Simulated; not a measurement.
Reaction (cleavage of the Si–Si bond): `[SiH3][Si]1(Cl)CN1` + `OC[SiH2]Cl` → `[SiH3]OC[SiH2]Cl` + `Cl[SiH]1CN1`

Program: an electronic-structure code. Geometries: PBE0-D4/def2-TZVP. ΔE: electronic, gas phase. CCSD(T)/CBS is the MP2 limit (def2-TZVPP, def2-QZVPP) plus CCSD(T) − MP2 in def2-TZVPP, frozen cores. DFT in def2-TZVPP. B3LYP here is the variant with VWN-RPA as its local correlation; programs differ in this. Each species was taken in one conformer, which may not be the lowest.

Q: Is it downhill or uphill in electronic energy at CCSD(T)/CBS, and by how much? (An estimate is asked.)

A: Computed: Downhill: ΔE = -78.9 kJ/mol.

Q: What do these levels give: ωB97X-V, ωB97M-V, B3LYP, HF/def2-TZVPP, MP2/def2-TZVPP, HF/def2-QZVPP? (Best estimate.)

A: The calculation gave: ωB97X-V -77.4, ωB97M-V -81.2, B3LYP -80.5, HF/def2-TZVPP -107.8, MP2/def2-TZVPP -86.2, HF/def2-QZVPP -110.0 kJ/mol.

Largest T1 diagnostic among the species: 0.012.

In def2-TZVPP, CCSD(T) changes the Hartree–Fock value by +28.1 kJ/mol (the triples alone add +4.5 kJ/mol) and MP2 changes it by +21.6 kJ/mol. The D4 term adds +3.6 kJ/mol with B3LYP and +2.0 kJ/mol with PBE0; it sums over pairs of atoms, weighted by their polarisabilities, and B3LYP, whose exchange is more repulsive, gets the larger term. From PBE to PBE0 (25 % exact exchange), in def2-TZVPP and without D4, ΔE moves by −8.8 kJ/mol.

Wall times of runs on species here (8 to 12 atoms): PBE0-D4/def2-TZVPP single point (4 runs), 2.9 to 4.9 s each on 2 to 4 threads; PBE0-D4/def2-TZVP vibrational analysis (2 runs), 2.3 to 2.5 min each on 2 threads. They ran on various Arm Neoverse and Intel Xeon processors. The hosts were shared with other jobs. The program was a development build.
